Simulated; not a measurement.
Reactions of trimethyl borate, C₃H₉BO₃.

Calculated with an electronic-structure code (gas phase, PBE0-D4/def2-TZVP geometries, no zero-point term in ΔE). CCSD(T)/CBS is the MP2 limit (def2-TZVPP, def2-QZVPP) plus CCSD(T) − MP2 in def2-TZVPP, frozen cores. DFT in def2-TZVPP. No spin–orbit coupling; open shells (•) take unrestricted orbitals. def2 core potentials past Kr. For Sn, Zr outer-core shells are correlated without core-valence functions, which leaves a few kJ/mol of doubt a bond. Scalar relativity is left out up to krypton. Each species was taken in one conformer, which may not be the lowest.

```
                                                                          reaction  ωB97X-V (kJ/mol)
                                   `COB(OC)OC` + `SC1CO1` → `COB(S)OC` + `COC1CO1`                50
                        `COB(OC)OC` + `C[O][Sn][OH]` → `C[O][Sn][O]C` + `COB(O)OC`                11
                       `COB(OC)OC` + `C=C(O)[SiH3]` → `C=C([SiH3])OC` + `COB(O)OC`               -21
`COB(OC)OC` + `[OH][Zr]([OH])([SH])[SH]` → `COB(S)OC` + `C[O][Zr]([OH])([OH])[SH]`                19
                        `COB(OC)OC` + `[OH][Zn][SH]` → `C[S][Zn][OH]` + `COB(O)OC`               -23
`COB(OC)OC` + `C[O][Sn]([OH])([O]C)[O]C` → `COB(O)OC` + `C[O][Sn]([O]C)([O]C)[O]C`                 8
                      `COB(OC)OC` + `[NH2][Sn][SH]` → `C[S][Sn][NH2]` + `COB(O)OC`               -26
                                                `COB(OC)OC` → `CO[B]OC`• + `C[O]`•               578
```

(1) Give the CCSD(T)/CBS values in the same order. (Estimate.)

Largest T1 diagnostic: 0.019, for `C[O]`•.

## Answers

(1) Computed: 55, 10, -22, 24, -28, 7, -34, 593 kJ/mol.

Wall-clock times of runs on species here (5 to 21 atoms): PBE0-D4/def2-TZVPP single point (19 runs), 1.7 to 12 s each on 2 to 4 threads, plus one NVIDIA H100 GPU for 4 of the runs; PBE0-D4/def2-TZVP vibrational analysis (13 runs), 23 s to 3.4 min each on 2 to 4 threads, plus one NVIDIA H100 GPU for 2 of the runs. They ran on various AMD EPYC, Arm Neoverse and Intel Xeon processors (where recorded). Some hosts and some GPUs were shared with other jobs. The program was a development build.
